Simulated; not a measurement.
Species: Pa80+. Configuration: [Ne] 3s1 (the NIST ground configuration).

All-electron calculation, scalar-relativistic Kohn-Sham, PBE, spin-unpolarised, spherical densities, point nucleus. Program: a radial shooting solver on a logarithmic mesh with Libxc functionals.

Energy parts (hartree):
part                       energy
total                 -18090.5963
kinetic                22411.1615
electron-nucleus      -41452.6663
Hartree                 1136.0271
exchange-correlation    -185.1186

Orbitals (lengths in bohr, moments of r in powers of bohr; <r^-3> diverges for s and p1/2):
orbital  occ.  eigenvalue (hartree)  <1/r>      <r>  <r^-3>      <r^2>
1s          2             -4451.468  120.7  0.01385       -  0.0002689
2s          2             -1054.546  28.80  0.05748       -   0.003925
2p          6             -927.0525  24.15  0.05321   46850   0.003458
3s          1             -433.7831  11.56   0.1388       -    0.02203

The highest occupied level is 3s at -11803.8 eV. For comparison, the ionisation energy in NIST's Atomic Spectra Database is 11840 eV (theoretical). In exact Kohn-Sham theory the highest level is minus the ionisation energy, but local and semilocal functionals leave it too shallow, through self-interaction and a potential that decays too fast; potentials with the right tail come closer.

Beside tabulated values, note that spin-unpolarised runs miss the spin-polarisation part of the exchange energy of open shells, and scalar-relativistic runs lack spin-orbit coupling.

The calculation behind this took 0.06 s (wall time) on one thread (processor not recorded).
